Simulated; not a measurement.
All-electron atom: the bismuth ion Bi2+ in [Hg] 7p1 (not the ground configuration).

All-electron calculation, Dirac Kohn-Sham, exchange-only B88, spin-unpolarised, spherical densities, point nucleus; open shells fill j = l - 1/2 first. Program: a radial shooting solver on a logarithmic mesh with Libxc functionals.

Energy parts (eV):
| part | energy |
|---|---|
| total | -587135.05 |
| kinetic | 687041.90 |
| electron-nucleus | -1487377.74 |
| Hartree | 223938.39 |
| exchange | -10737.59 |

Orbitals (lengths in bohr, moments of r in powers of bohr; r(max) is where P^2 peaks):
orbital  occ.  eigenvalue (eV)    r(max)      <r>       <r^4>
1s1/2       2        -90552.03  0.009650  0.01578   3.324e-07
2s1/2       2        -16272.04   0.05639  0.06575  0.00004740
2p1/2       2        -15632.99   0.04118  0.05388  0.00002788
2p3/2       4        -13312.13   0.04902  0.06293  0.00004564
3s1/2       2        -3942.937    0.1587   0.1710    0.001709
3p1/2       2        -3654.644    0.1478   0.1615    0.001477
3p3/2       4        -3134.999    0.1636   0.1780    0.002122
3d3/2       4        -2663.471    0.1269   0.1545    0.001385
3d5/2       6        -2553.331    0.1312   0.1595    0.001542
4s1/2       2        -920.8013    0.3563   0.3769     0.03713
4p1/2       2        -795.5334    0.3536   0.3777     0.03903
4p3/2       4        -667.4372    0.3855   0.4125     0.05508
4d3/2       4        -463.9670    0.3763   0.4161     0.06288
4d5/2       6        -440.0688    0.3859   0.4272     0.06960
5s1/2       2        -178.1965    0.7713   0.8313      0.8596
4f5/2       6        -175.9944    0.3398   0.4381      0.1014
4f7/2       8        -170.5030    0.3442   0.4442      0.1072
5p1/2       2        -134.7686    0.8068   0.8850       1.147
5p3/2       4        -110.0449    0.8831   0.9745       1.697
5d3/2       4         -49.5111     1.016    1.200       4.524
5d5/2       6         -46.4716     1.046    1.241       5.193
6s1/2       2         -33.4752     1.823    2.034       31.34
6p1/2       0         -23.6469     2.078    2.365       59.74
6p3/2       0         -20.6675     2.297    2.614       89.05
7s1/2       0         -11.4603     4.517    4.713       826.4
6d3/2       0         -10.4048     3.410    4.031       512.3
6d5/2       0         -10.1809     3.515    4.132       559.6
7p1/2       1          -9.0706     5.115    5.411        1440
7p3/2       0          -8.4306     5.451    5.725        1814

The highest occupied level is 7p1/2 at -9.071 eV. The configuration is held as typed, so some empty levels lie below it. Summed over all electrons, <r^2> = 73.91 bohr^2, which gives a Langevin (diamagnetic) susceptibility term of -58.5 x 10^-6 cm^3/mol. The density falls to 0.001 e/bohr^3 at r = 4.61 bohr.

Run time: the run behind this took 0.26 s of wall time on one thread (processor not recorded).
